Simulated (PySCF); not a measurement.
H$_{2}$FNSn (SMILES [NH2][Sn][F]), singlet, geometry from GFN2-xTB (such geometries of metal compounds can be far from the true shape) (core potentials on Sn); PySCF with HF/def2-SVP, IEF-PCM(water).

A correct input:

The PySCF input:
```python
from pyscf import gto, scf, solvent

mol = gto.M(
    atom='''
Sn   -0.138203    0.016378    0.359955
F     0.873957    1.405231   -0.789126
N    -0.112829   -1.410383   -1.109441
H     0.316598   -1.241247   -2.011035
H    -0.482282   -2.352057   -1.118487
''',
    basis='def2-svp',
    ecp={'Sn': 'def2-svp'},
    charge=0,
    spin=0,
    verbose=4,
)

mf = scf.RHF(mol)
mf = mf.PCM()
mf.with_solvent.method = 'IEF-PCM'
mf.with_solvent.eps = 78.3553
mf.kernel()
```

It converges to -368.32919 Eh.

Edit:
```diff
 mf.with_solvent.method = 'IEF-PCM'
-mf.with_solvent.eps = 78.3553
+mf.with_solvent.eps = 1.78
 mf.kernel()
```

Problem. Predict the outcome of the edited job.

Solution. The optical dielectric constant of water was typed for the static one. The run ends without an error, but with the wrong result: -368.31953 Eh against -368.32919 Eh for the correct input (6.06 kcal/mol).

Edit:
```diff
 mf.with_solvent.method = 'IEF-PCM'
-mf.with_solvent.eps = 78.3553
+mf.with_solvent.eps = 'water'
 mf.kernel()
```

Problem. What does the program do after this edit?

Solution. Eps was given the solvent's name. The program stops before any SCF cycle: `TypeError: unsupported operand type(s) for -: 'str' and 'float'`.
